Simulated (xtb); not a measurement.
The aim was a calculation of Cl₂ (SMILES ClCl), singlet, geometry from GFN2-xTB with xtb with GFN2-xTB.

Here is a job for xtb.
```
$ xtb mol.xyz --gfn 2 --chrg 0 --uhf 0 --json

# file mol.xyz
2

Cl   -0.00000000   -0.00000000
Cl    0.00000000    0.00000000    1.00842595
```

What the program printed (banner, timings and long lists left out):

```
########################################################################
[ERROR] Program stopped due to fatal error
-2- reading geometry input 'mol.xyz' failed
-1- Error: Could not parse coordinates from xyz file
 --> mol.xyz:3:31
  |
3 | Cl   -0.00000000   -0.00000000
  |                               ^ expected real value
  |
########################################################################
```

Diagnose this run.

The z coordinate of atom 1 was lost. The program stops before any SCF cycle: `-1- Error: Could not parse coordinates from xyz file`. Mend: give three coordinates.
```diff
-Cl   -0.00000000   -0.00000000
+Cl    -0.00000000    -0.00000000    -1.00842595
```
The mended run converges to -9.07933 Eh.
